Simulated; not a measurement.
Rf III, 102 electrons, occupied as [Rn] 5f14 7s2 (the NIST ground configuration).

All-electron calculation, scalar-relativistic Kohn-Sham, PBE, spin-polarised, spherical densities, finite nucleus; Fermi nuclear charge, rms radius 5.95 fm (estimated from 0.836 A^(1/3) + 0.57 fm). Program: a radial shooting solver on a logarithmic mesh with Libxc functionals.

Energy parts (eV):
part                       energy
total                 -1046554.80
kinetic                1308924.49
electron-nucleus      -2719281.37
Hartree                 379911.93
exchange-correlation    -16109.85

Orbitals (lengths in bohr, moments of r in powers of bohr):
orbital,occ.,eigenvalue (eV),<1/r>
1s,2,-157664.1,156.3
2s,2,-30997.99,36.93
2p,6,-24430.90,28.35
3s,2,-8136.915,13.40
3p,6,-6362.131,11.05
3d,10,-5108.179,10.07
4s,2,-2230.969,5.874
4p,6,-1654.469,4.963
4d,10,-1176.480,4.467
4f,14,-705.8018,4.123
5s,2,-542.4163,2.743
5p,6,-355.2867,2.302
5d,10,-188.3393,1.942
6s,2,-96.0151,1.174
6p,6,-51.9046,0.8983
5f,14,-36.3169,1.411
7s,2,-20.3036,0.4442
6d,0,-18.2399,0.5663
7p,0,-12.7291,0.3321

The highest occupied level is 7s at -20.304 eV. The electron density at the nucleus is 1.951e+07 e/bohr^3 (large components only). The density falls to 0.001 e/bohr^3 at r = 4.25 bohr. Summed over all electrons, <r^2> = 61.24 bohr^2, which gives a Langevin (diamagnetic) susceptibility term of -48.5 x 10^-6 cm^3/mol.

The calculation behind this needed 14 s of wall time on one thread (processor not recorded).
